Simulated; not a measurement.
# Molecular dynamics of C$_{4}$H$_{8}$FNS

Input:

```yaml
crystal:
  periodic: [false, false, false]
  atoms:
    - { symbol: C, position_ang: [0.675702, -2.47291, 0.273527] }
    - { symbol: S, position_ang: [0.40902, -0.89153, 1.112095] }
    - { symbol: C, position_ang: [0.187231, 0.135743, -0.36133] }
    - { symbol: "N", position_ang: [0.582762, -0.305089, -1.638885] }
    - { symbol: C, position_ang: [-0.31183, 1.413561, -0.21757] }
    - { symbol: C, position_ang: [-0.952461, 1.999206, 1.065835] }
    - { symbol: F, position_ang: [0.077001, 2.891184, 1.642498] }
    - { symbol: H, position_ang: [-0.17398, -2.652555, -0.422682] }
    - { symbol: H, position_ang: [1.566885, -2.461845, -0.32381] }
    - { symbol: H, position_ang: [0.645992, -3.30152, 1.026386] }
    - { symbol: H, position_ang: [0.48024, 0.540354, -2.288002] }
    - { symbol: H, position_ang: [1.52437, -0.784487, -1.710603] }
    - { symbol: H, position_ang: [-0.278749, 2.200799, -1.077522] }
    - { symbol: H, position_ang: [-1.296585, 1.136771, 1.790937] }
    - { symbol: H, position_ang: [-1.826819, 2.630258, 0.868712] }
basis:
  gaussian: { orbitals: STO-3G }
hamiltonian:
  xc: pbe
  dispersion: d4
md:
  timestep: 4.0
  n_steps: 40
  ensemble: nvt_nose_hoover
  temperature: 1000.0
  initial_velocities: maxwell_boltzmann
  seed: 43607
scf:
  lower_state_search: "off"
```

Command:

```bash
$ dft run input.yaml --threads 1 --pin off --max-ram 2048MiB --backend cpu --events-out ev --progress --plain --runs-dir out
```

It goes on from the last frame of an earlier run, with new velocities.

Output, in part (step lines, the closing report, with atoms numbered from 0):

```
md step     0: t =     0.00 fs  T =  1000.0 K  F+E_penalty+E_count = -19073.90790077 eV  E_kin = 1.680380 eV  conserved = -19072.22752079 eV  (15 SCF iters)
[... lines left out ...]
Total energy: -19029.05714575 eV, -699.3049517481 hartree
Atom 0 at    -0.308808    -0.960972    -0.784194 Å, force    -1.692271    -1.170306    -2.013069 eV/Å
Atom 1 at     0.796659    -0.745146     1.697694 Å, force     0.584375    -0.739204     0.611505 eV/Å
Atom 2 at     0.065917    -0.150225     0.330454 Å, force     1.549279    -2.307145     1.831613 eV/Å
Atom 3 at    -0.973517    -1.540704    -1.636289 Å, force     0.817483     0.083083     0.371822 eV/Å
Atom 4 at    -0.351627     1.137968     0.285282 Å, force    -0.280355    14.583147     1.478535 eV/Å
Atom 5 at    -0.180119     2.528099     0.653495 Å, force    -0.575386   -14.235418    -2.083826 eV/Å
Atom 6 at    -0.153208     3.794880     0.707216 Å, force    -0.404370     3.785800    -0.197330 eV/Å
Atom 7 at    -6.866264    -8.189786    -0.735345 Å, force    -0.000015     0.000002     0.000058 eV/Å
Atom 8 at    11.792184   -16.582504    -0.396136 Å, force    -0.000004     0.000013     0.000006 eV/Å
Atom 9 at     1.716811   -16.967187    21.825968 Å, force     0.000006     0.000018    -0.000002 eV/Å
Atom 10 at     0.212371    44.347312   -38.362526 Å, force    -0.000002    -0.000003     0.000001 eV/Å
Atom 11 at    24.810344    -9.705043    -0.766747 Å, force    -0.000003     0.000013     0.000002 eV/Å
Atom 12 at    -6.650161     4.940217     0.870382 Å, force     0.001237    -0.000077     0.000142 eV/Å
Atom 13 at    -7.255011   -27.718675    24.845520 Å, force    -0.000004    -0.000002     0.000002 eV/Å
Atom 14 at     0.964554     5.038487    -7.169342 Å, force     0.000031     0.000079     0.000541 eV/Å
Dipole moment:     0.038593     0.935876     0.476234 e Å
```

The steps, from the saved trajectory:

| time (fs) | T (K) | potential energy less start (eV) | conserved less start (meV/atom) |
| --- | --- | --- | --- |
| 0 | 1000 | 0.000 | 0.00 |
| 4 | 8507 | 5.363 | 1201.36 |
| 8 | 88978 | 28.285 | 12248.15 |
| 12 | 221134 | 31.554 | 34326.39 |
| 16 | 142648 | 42.718 | 35370.76 |
| 20 | 94325 | 45.594 | 35753.80 |
| 24 | 70052 | 49.596 | 37353.25 |
| 28 | 45715 | 50.016 | 37349.23 |
| 32 | 31268 | 49.635 | 37344.97 |
| 36 | 22252 | 49.133 | 37344.42 |
| 40 | 16506 | 48.393 | 37346.42 |
| 44 | 12939 | 47.040 | 37345.95 |
| 48 | 10826 | 45.188 | 37355.15 |
| 52 | 16962 | 48.549 | 38687.28 |
| 56 | 51913 | 47.792 | 43737.99 |
| 60 | 36412 | 47.678 | 43741.56 |
| 64 | 25327 | 47.425 | 43727.74 |
| 68 | 17710 | 48.099 | 43734.44 |
| 72 | 13209 | 47.414 | 43726.45 |
| 76 | 10158 | 46.896 | 43729.85 |
| 80 | 8320 | 45.490 | 43710.54 |
| 84 | 6630 | 45.366 | 43725.62 |
| 88 | 5431 | 44.560 | 43699.24 |
| 92 | 4463 | 44.425 | 43707.01 |
| 96 | 3635 | 44.669 | 43727.59 |
| 100 | 3098 | 44.073 | 43704.23 |
| 104 | 2549 | 44.551 | 43735.66 |
| 108 | 2437 | 43.972 | 43735.90 |
| 112 | 2793 | 42.707 | 43743.23 |
| 116 | 5946 | 37.807 | 43855.54 |
| 120 | 6381 | 40.866 | 44230.32 |
| 124 | 2936 | 43.761 | 44129.98 |
| 128 | 2300 | 43.930 | 44121.20 |
| 132 | 2033 | 43.617 | 44111.35 |
| 136 | 1744 | 43.683 | 44117.69 |
| 140 | 1593 | 43.320 | 44105.79 |
| 144 | 1380 | 43.822 | 44140.44 |
| 148 | 1161 | 44.708 | 44195.45 |
| 152 | 1182 | 43.628 | 44144.25 |
| 156 | 1026 | 44.240 | 44184.07 |
| 160 | 1009 | 44.851 | 44237.72 |

The run went to its last step. The conserved energy changed by up to 44000 meV per atom, so the integration failed: the time step of 4 fs is too long for the fastest motions that this run met, and the later frames carry no physical meaning.

Parted: C1–S2 1.81 → 2.73 Å, C1–H8 1.11 → 9.76 Å, C1–H9 1.07 → 19.76 Å, C1–H10 1.12 → 27.78 Å, C3–N4 1.41 → 2.62 Å, N4–H11 1.07 → 58.79 Å. Joined: C1–C3 2.73 → 1.43 Å, C1–N4 2.89 → 1.23 Å. It ends as C4FNS + H + H + H + H + H + H + H + H. Pairs count as bonded within 1.25 times the sum of covalent radii (0.12 Å more for H–H).

Last frame:

```xyz
15
Properties=species:S:1:pos:R:3
C -0.309 -0.961 -0.784
S 0.797 -0.745 1.698
C 0.066 -0.150 0.331
N -0.974 -1.541 -1.636
C -0.352 1.138 0.285
C -0.180 2.528 0.653
F -0.153 3.795 0.707
H -6.866 -8.190 -0.735
H 11.792 -16.582 -0.396
H 1.717 -16.967 21.826
H 0.212 44.347 -38.362
H 24.810 -9.705 -0.767
H -6.650 4.940 0.870
H -7.255 -27.719 24.846
H 0.965 5.038 -7.169
```

Run time: 11 min on 1 thread of Arm Neoverse V1 (shared host), peak memory 0.11 GiB.
